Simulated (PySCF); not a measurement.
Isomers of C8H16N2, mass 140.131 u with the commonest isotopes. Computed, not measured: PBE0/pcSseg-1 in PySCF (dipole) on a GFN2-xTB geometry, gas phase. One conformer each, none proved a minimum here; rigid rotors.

Question: Order these by rotational constant C, largest first.
A. `[CH3:1][CH2:2]/[CH:3]=[N:4]/[N:5]=[C:6]([CH2:7][CH3:8])[CH2:9][CH3:10]` with C1–C2–C3–N4 119°, C3–N4–N5–C6 -97°, N5–C6–C7–C8 91°, N5–C6–C9–C10 102°
B. `[CH3:1][C:2]([CH3:3])([CH3:4])/[CH:5]=[N:6]/[NH:7][CH:8]1[CH2:9][CH2:10]1` with C5–N6–N7–C8 -16°, N6–N7–C8–C9 -140°
C. `[CH2:1]=[CH:2][N:3]([CH3:4])[N:5]([CH:6]=[CH2:7])[CH2:8][CH2:9][CH3:10]` with C1–C2–N3–C4 -14°, C2–N3–N5–C6 59°, N3–N5–C6–C7 9°, N3–N5–C8–C9 81°, N5–C8–C9–C10 177°

Answer: C (735.6 MHz), B (592.1 MHz), A (497.8 MHz).

Question: Order these by rotational constant B, largest first.
A. `[CH3:1][C:2]([CH3:3])([CH3:4])/[CH:5]=[N:6]/[NH:7][CH:8]1[CH2:9][CH2:10]1` with C5–N6–N7–C8 -16°, N6–N7–C8–C9 -140°
B. `[CH2:1]=[CH:2][N:3]([CH3:4])[N:5]([CH:6]=[CH2:7])[CH2:8][CH2:9][CH3:10]` with C1–C2–N3–C4 -14°, C2–N3–N5–C6 59°, N3–N5–C6–C7 9°, N3–N5–C8–C9 81°, N5–C8–C9–C10 177°
C. `[CH3:1][CH2:2]/[CH:3]=[N:4]/[N:5]=[C:6]([CH2:7][CH3:8])[CH2:9][CH3:10]` with C1–C2–C3–N4 119°, C3–N4–N5–C6 -97°, N5–C6–C7–C8 91°, N5–C6–C9–C10 102°

Answer: B (857.9 MHz), A (624.2 MHz), C (572.4 MHz).

Question: Order these by radius of gyration √(Σ m r²/M), smallest first.
A. `[CH3:1][CH2:2]/[CH:3]=[N:4]/[N:5]=[C:6]([CH2:7][CH3:8])[CH2:9][CH3:10]` with C1–C2–C3–N4 119°, C3–N4–N5–C6 -97°, N5–C6–C7–C8 91°, N5–C6–C9–C10 102°
B. `[CH3:1][C:2]([CH3:3])([CH3:4])/[CH:5]=[N:6]/[NH:7][CH:8]1[CH2:9][CH2:10]1` with C5–N6–N7–C8 -16°, N6–N7–C8–C9 -140°
C. `[CH2:1]=[CH:2][N:3]([CH3:4])[N:5]([CH:6]=[CH2:7])[CH2:8][CH2:9][CH3:10]` with C1–C2–N3–C4 -14°, C2–N3–N5–C6 59°, N3–N5–C6–C7 9°, N3–N5–C8–C9 81°, N5–C8–C9–C10 177°

Answer: C (2.366 Å), B (2.563 Å), A (2.741 Å).

| SMILES | point group | Ia (u·Å²) | Ib (u·Å²) | Ic (u·Å²) | κ | μa (D) | μb (D) | μc (D) |
| --- | --- | --- | --- | --- | --- | --- | --- | --- |
| CC/C=N/N=C(CC)CC | C1 | 207.93 | 882.90 | 1015.32 | -0.92 | 0.32 | 1.90 | 0.32 |
| C=CN(C)N(C=C)CCC | C1 | 292.55 | 589.09 | 686.99 | -0.75 | 1.58 | 0.00 | 0.96 |
| CC(C)(C)/C=N/NC1CC1 | C1 | 177.62 | 809.66 | 853.47 | -0.97 | 1.55 | 1.16 | 0.08 |

Run times: 3 timed runs behind this (PBE0/pcSseg-1 NMR shielding; inputs of 26 atoms) took 59 s to 2 min of wall time each, on one thread of Arm Neoverse N1 or Arm Neoverse V2 (where recorded). Some hosts were shared with other jobs.
